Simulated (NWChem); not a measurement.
System: GaNH3F3; SMILES of its parts N.[F][Ga]([F])[F]

```xyz
8

Ga     0.0000     0.0000     0.1788
F      0.6787     1.5896     0.4843
F      1.0373    -1.3826     0.4843
F     -1.7160    -0.2070     0.4843
N      0.0000     0.0000    -1.8746
H     -0.9511    -0.1165    -2.2280
H      0.5765    -0.7655    -2.2280
H      0.3747     0.8820    -2.2280
```
Atoms are numbered in this order, from 1.

Program: NWChem. STO-3G and 3-21G are far too small for this property and stand as cheap habits. Structure relaxed at the PBE0/def2-SVP level. GIAO values for the isolated, static molecule; σ is the absolute isotropic shielding, δ = σ(reference) − σ with the isolated reference molecule computed at the same levels (19F: trichlorofluoromethane, 1H: tetramethylsilane, 15N: ammonia).

Task: Estimate the computed values for Hartree-Fock/STO-3G. Quantities: σ Ga1 (ppm); δ F2 (ppm); δ N5 (ppm); δ H6 (ppm).

Result: 
```json
{
 "σ Ga1 (ppm)": "1615.0",
 "δ F2 (ppm)": "-243.6",
 "δ N5 (ppm)": "-8.3",
 "δ H6 (ppm)": "3.01"
}
```
